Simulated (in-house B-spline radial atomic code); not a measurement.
Radial electron density of Lr V (Lr4+), [Rn] (5f5/2)6 (5f7/2)7. Method: Dirac-Hartree-Fock, average of the jj configuration, Fermi nucleus of rms radius 5.94651 fm. Calculated with a B-spline radial code for spherical atoms.

Columns: r (bohr), 4πr²n(r) (electrons per bohr), bar.

```
0.000194     5.06 #
0.000241    6.955 #
  0.0003    9.473 ##
0.000373    12.74 ###
0.000463    16.94 ####
0.000575    22.34 #####
0.000715    29.26 ######
0.000888    37.88 ########
  0.0011     48.4 ##########
 0.00137    61.45 #############
  0.0017     76.6 ################
 0.00212    94.25 ####################
 0.00263      113 ########################
 0.00327    132.2 ############################
 0.00406    149.9 ################################
 0.00505    163.9 ###################################
 0.00628    171.5 #####################################
  0.0078    171.4 #####################################
 0.00969    164.2 ###################################
   0.012    154.1 #################################
   0.015    147.8 ################################
  0.0186    153.3 #################################
  0.0231    171.8 #####################################
  0.0287    194.6 ##########################################
  0.0357      205 ############################################
  0.0443    193.2 #########################################
  0.0551    172.1 #####################################
  0.0685    170.4 #####################################
  0.0851    193.2 #########################################
   0.106    203.4 ############################################
   0.131    173.3 #####################################
   0.163    137.7 ##############################
   0.203    143.4 ###############################
   0.252    154.6 #################################
   0.313    120.3 ##########################
   0.389    72.34 ################
   0.484    56.78 ############
   0.601    56.28 ############
   0.747    45.74 ##########
   0.928    31.19 #######
    1.15     20.3 ####
    1.43    11.78 ###
    1.78      5.3 #
    2.21    1.684 
    2.75   0.3344 
    3.42  0.03754 
    4.25 0.002073 
    5.28 4.704e-05
```

On this grid the curve has 4 maxima, near 0.00628, 0.0357, 0.106, 0.252 bohr.

The 5f7/2 radial function P(r) = rR(r), positive near the nucleus, with its small component Q(r) (sign convention: Q ≈ (P' + κP/r)/2c):

```json
{"r (bohr)": "0.0186", "P": "0.002338", "Q": "-0.0002072"}
{"r (bohr)": "0.0287", "P": "0.01015", "Q": "-0.0008762"}
{"r (bohr)": "0.0443", "P": "0.03924", "Q": "-0.00327"}
{"r (bohr)": "0.0685", "P": "0.1282", "Q": "-0.01023"}
{"r (bohr)": "0.106", "P": "0.3248", "Q": "-0.02475"}
{"r (bohr)": "0.163", "P": "0.5584", "Q": "-0.04128"}
{"r (bohr)": "0.252", "P": "0.4886", "Q": "-0.04055"}
{"r (bohr)": "0.389", "P": "-0.1917", "Q": "-0.01222"}
{"r (bohr)": "0.601", "P": "-0.9802", "Q": "0.01684"}
{"r (bohr)": "0.928", "P": "-1.046", "Q": "0.01926"}
{"r (bohr)": "1.43", "P": "-0.5872", "Q": "0.008914"}
{"r (bohr)": "2.21", "P": "-0.188", "Q": "0.002287"}
{"r (bohr)": "3.42", "P": "-0.02731", "Q": "0.0002816"}
```

The calculation behind this took 1.4 s of wall time on one thread (processor not recorded).
